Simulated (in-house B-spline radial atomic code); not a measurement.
Orbital energies and mean radii along the 94-electron series, configuration [Rn] 5f8. The effective charge is n√(-2ε), a non-relativistic measure. Computed with a radial B-spline atomic code at the basis-set limit: non-relativistic Hartree-Fock, average of the configuration, point nuclei.

This level leaves out relativity, spin-orbit splitting included, which matters for heavy ions.

```json
{"ion": "Cm2+", "Z": "96", "energy of 6p (Eh)": "-1.4508", "mean radius of 6p (bohr)": "1.8231", "energy of 5p (Eh)": "-9.5581", "mean radius of 5p (bohr)": "0.73463", "effective charge of 6p": "10.22"}
{"ion": "Bk3+", "Z": "97", "energy of 6p (Eh)": "?", "mean radius of 6p (bohr)": "?", "energy of 5p (Eh)": "?", "mean radius of 5p (bohr)": "?", "effective charge of 6p": "?"}
{"ion": "Cf4+", "Z": "98", "energy of 6p (Eh)": "-2.5019", "mean radius of 6p (bohr)": "1.6478", "energy of 5p (Eh)": "-11.526", "mean radius of 5p (bohr)": "0.70672", "effective charge of 6p": "13.422"}
{"ion": "Es5+", "Z": "99", "energy of 6p (Eh)": "-3.0911", "mean radius of 6p (bohr)": "1.5753", "energy of 5p (Eh)": "-12.609", "mean radius of 5p (bohr)": "0.69335", "effective charge of 6p": "14.918"}
{"ion": "Fm6+", "Z": "100", "energy of 6p (Eh)": "?", "mean radius of 6p (bohr)": "?", "energy of 5p (Eh)": "?", "mean radius of 5p (bohr)": "?", "effective charge of 6p": "?"}
{"ion": "Md7+", "Z": "101", "energy of 6p (Eh)": "-4.3846", "mean radius of 6p (bohr)": "1.4526", "energy of 5p (Eh)": "-14.95", "mean radius of 5p (bohr)": "0.66783", "effective charge of 6p": "17.768"}
{"ion": "No8+", "Z": "102", "energy of 6p (Eh)": "-5.086", "mean radius of 6p (bohr)": "1.4", "energy of 5p (Eh)": "-16.202", "mean radius of 5p (bohr)": "0.65567", "effective charge of 6p": "19.136"}
{"ion": "Lr9+", "Z": "103", "energy of 6p (Eh)": "-5.8224", "mean radius of 6p (bohr)": "1.352", "energy of 5p (Eh)": "-17.506", "mean radius of 5p (bohr)": "0.64391", "effective charge of 6p": "20.475"}
{"ion": "Rf10+", "Z": "104", "energy of 6p (Eh)": "-6.593", "mean radius of 6p (bohr)": "1.308", "energy of 5p (Eh)": "-18.859", "mean radius of 5p (bohr)": "0.63253", "effective charge of 6p": "21.788"}
{"ion": "Db11+", "Z": "105", "energy of 6p (Eh)": "?", "mean radius of 6p (bohr)": "?", "energy of 5p (Eh)": "?", "mean radius of 5p (bohr)": "?", "effective charge of 6p": "?"}
{"ion": "Sg12+", "Z": "106", "energy of 6p (Eh)": "-8.2345", "mean radius of 6p (bohr)": "1.2298", "energy of 5p (Eh)": "-21.712", "mean radius of 5p (bohr)": "0.61086", "effective charge of 6p": "24.349"}
```

Task: Fill in the row of Bk3+.

Result: energy of 6p (Eh): -1.954; mean radius of 6p (bohr): 1.7298; energy of 5p (Eh): -10.506; mean radius of 5p (bohr): 0.72049; effective charge of 6p: 11.861.

Task: Fill in the row of Fm6+.

Result: energy of 6p (Eh): -3.7192; mean radius of 6p (bohr): 1.5107; energy of 5p (Eh): -13.752; mean radius of 5p (bohr): 0.68038; effective charge of 6p: 16.364.

Task: Fill in the row of Db11+.

Result: energy of 6p (Eh): -7.3973; mean radius of 6p (bohr): 1.2674; energy of 5p (Eh): -20.262; mean radius of 5p (bohr): 0.62152; effective charge of 6p: 23.078.

Task: How does the screening of 6p change?

Result: Z less the effective charge goes from 85.78 at Z = 96 to 81.65 at Z = 106.

Cost: 11 timed runs behind this took 0.09 to 0.18 s of wall time each (median 0.15 s), on one thread (processor not recorded).
